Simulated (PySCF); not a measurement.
## The 44-electron isoelectronic series, spin-free X2C

Calculated with PySCF 2.14 from differences of total energies of unrestricted determinants, without spin-orbit coupling. Each ion has its own even-tempered basis scaled to its charge (19s14p9d4f3g for the first); frozen: [Ar] 3d10. Ionisation energies in eV.

```
  ion  configuration     UHF  MP2 (outer shells)  NIST (with spin-orbit, Breit and QED)
 W³⁰⁺  [Kr] 4d8 (3F)  1232.0              1232.5                       1230.4 ± 1.4 (s)
Fr⁴³⁺  [Kr] 4d8 (3F)  2262.7                 n/a                           2247 ± 4 (t)
Ac⁴⁵⁺  [Kr] 4d8 (3F)  2448.0              2448.4                           2430 ± 4 (t)
Am⁵¹⁺  [Kr] 4d8 (3F)  3046.9              3047.3                           3021 ± 4 (t)
Cm⁵²⁺  [Kr] 4d8 (3F)  3152.9              3153.3                           3125 ± 4 (t)
Bk⁵³⁺  [Kr] 4d8 (3F)  3260.9              3261.3                           3232 ± 5 (t)
Cf⁵⁴⁺  [Kr] 4d8 (3F)  3370.6              3371.0                           3340 ± 5 (t)
Es⁵⁵⁺  [Kr] 4d8 (3F)  3481.8              3482.2                           3449 ± 5 (t)
Fm⁵⁶⁺  [Kr] 4d8 (3F)  3595.7              3596.2                           3561 ± 5 (t)
Md⁵⁷⁺  [Kr] 4d8 (3F)  3710.5              3711.0                           3675 ± 6 (t)
```

Each ion has its own basis, so a series isn't perfectly smooth.

NIST values marked (s) are semi-empirical, (t) theoretical. Open shells are high-spin determinants of the terms that Hund's rules give; for the heavier ions, far from LS coupling, these are not the ground levels.

Spin-orbit coupling of the open shells is absent from the calculated values and included in NIST's; it grows fast with Z.
